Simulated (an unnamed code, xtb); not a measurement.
**Loss of CH4: C3H8AlCl → C2H4AlCl + CH4**

Species: C3H8AlCl `C[CH](C)[AlH][Cl]`, singlet; C2H4AlCl `C=[CH][AlH][Cl]`, singlet; CH4 (methane) `C`, singlet. 

Shapes, held fixed at every level: PBE0-D4/def2-TZVP. Flexible molecules stand in one conformer, not always the lowest. Programs: unnamed code, xtb 6.7.1. Electronic energies: no zero-point or thermal term.

(1) Estimate ΔE of this reaction.

## Answers

(1) The highest level, CCSD(T)/CBS estimate, gives ΔE = +67.7 kJ/mol; the levels span +36.0 to +102.8. The column of differences is taken from that level and isn't an error. No measured value is set beside it here. The CBS estimate extrapolates MP2 from def2-TZVPP and def2-QZVPP and adds CCSD(T) − MP2 in the triple-zeta set, cores frozen.

```csv
level,kind,ΔE (kJ/mol),less CCSD(T)/CBS estimate
GFN1-xTB,semi-empirical,+102.8,+35.1
HF/def2-TZVPP,Hartree–Fock,+36.0,-31.7
PBE-D4/def2-TZVPP,GGA,+77.0,+9.3
r2SCAN-D4/def2-TZVPP,meta-GGA,+73.2,+5.5
PBE0-D4/def2-TZVPP,global hybrid,+85.8,+18.1
B2PLYP/def2-TZVPP,double hybrid,+55.9,-11.8
MP2/def2-TZVPP,perturbation theory,+75.5,+7.8
CCSD(T)/def2-SVP,coupled cluster or CI,+73.8,+6.1
CCSD(T)/CBS estimate,coupled cluster or CI,+67.7,0.0
```
